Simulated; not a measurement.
The numbers below are computed, except where a source is named.
Cm0.5-, configuration [Rn] 5f6.5 6d1 7s2 7p1 (fractional occupations, a model configuration). Level of theory: scalar-relativistic Kohn-Sham, PBEsol, spin-unpolarised, spherical densities, finite nucleus; Fermi nuclear charge, rms radius 5.8153 fm (a radial shooting solver on a logarithmic mesh with Libxc functionals).

Unscreened Slater integrals over Kohn-Sham orbitals (hartree).

F0(7p,7p): 0.14446
F2(7p,7p): 0.074168
F0(7p,6d): 0.18108
F2(7p,6d): 0.061869
G1(7p,6d): 0.045087
G3(7p,6d): 0.030508
F0(7p,7s): 0.17467
G1(7p,7s): 0.083174
F0(7p,5f): 0.19342
F2(7p,5f): 0.022824
G2(7p,5f): 0.0051294
G4(7p,5f): 0.0045482
F0(6d,6d): 0.31009
F2(6d,6d): 0.15637
F4(6d,6d): 0.10153
F0(6d,7s): 0.26596
G2(6d,7s): 0.10458
F0(6d,5f): 0.39843
F2(6d,5f): 0.11928
F4(6d,5f): 0.061479
G1(6d,5f): 0.066023
G3(6d,5f): 0.048998
G5(6d,5f): 0.036774
F0(7s,7s): 0.24215
F0(7s,5f): 0.30902
G3(7s,5f): 0.016467
F0(5f,5f): 0.76219
F2(5f,5f): 0.37671
F4(5f,5f): 0.24523
F6(5f,5f): 0.17977

Derived for the open shells (J is the average intra-shell exchange parameter used in DFT+U). 5f: F4/F2 = 0.651, F6/F2 = 0.477, J = (286 F2 + 195 F4 + 250 F6)/6435 = 0.03116 hartree. 6d: Racah B = F2/49 - 5 F4/441 = 0.002040 hartree, C = 35 F4/441 = 0.008058 hartree, C/B = 3.95, F4/F2 = 0.649, J = (F2 + F4)/14 = 0.01842 hartree. 7p: J = F2/5 = 0.01483 hartree.

The run behind this took 0.21 s of wall time on one thread (processor not recorded).
